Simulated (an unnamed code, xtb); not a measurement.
One start, two levels: S3Si2, start arrangement: trigonal bipyramid, atoms in the order Si-S-S-Si-S.

```xyz
5

Si    -0.0666     0.9278    -0.8516
S     -1.0038    -0.2757     0.7118
S      1.0703    -0.6520     0.1397
Si     0.5535     1.1733     1.2350
S     -0.5535    -1.1733    -1.2350
```
Charge 0, spin multiplicity 1.

With GFN2-xTB in xtb the first stationary point (minimum) lies 83.4 kcal/mol below the start; the atoms rearrange to a network that is three-dimensional, 7 bonds (1 S with 2 neighbours, 2 S with 3 neighbours, 2 Si with 3 neighbours); point group C2v.

**Question.** What does PBE-D3(BJ)/def2-TZVP, restricted as run in the unnamed code give from the same start?

**Answer.** A different structure: the first stationary point (minimum) lies 117.7 kcal/mol below the start; the atoms rearrange to a network that is three-dimensional, 7 bonds (1 S with 1 neighbour, 2 S with 3 neighbours, 1 Si with 3 neighbours, 1 Si with 4 neighbours); point group Cs.
Bond lengths (Å): Si1–S2 2.402, Si1–S3 2.402, Si1–Si4 2.322, Si1–S5 1.963, S2–S3 2.098, S2–Si4 2.342, S3–Si4 2.342; angles (°): S2–Si1–S3 51.8, S2–Si1–Si4 59.4, S2–Si1–S5 125.2, S3–Si1–Si4 59.4, S3–Si1–S5 125.2, Si4–Si1–S5 174.6, Si1–S2–S3 64.1, Si1–S2–Si4 58.6, S3–S2–Si4 63.4, Si1–S3–S2 64.1, Si1–S3–Si4 58.6, S2–S3–Si4 63.4, Si1–Si4–S2 62.0, Si1–Si4–S3 62.0 (the first ones only). The multiplicity was held at 1; other spin states were not compared, and one may lie lower.
PBE-D3(BJ): Another start of this set ends 19.2 kcal/mol lower at this level (planar, 5 bonds (3 S with 2 neighbours, 2 Si with 2 neighbours); C2v). Bonds are judged by distance (1.2 times the sum of covalent radii, 1.32 for bridging hydrogen, 1.5 where pieces are held stiffly; atoms across a flat four-ring of two O, N, S or halogen bridges, and doubly bridged s-block atoms, are not joined).
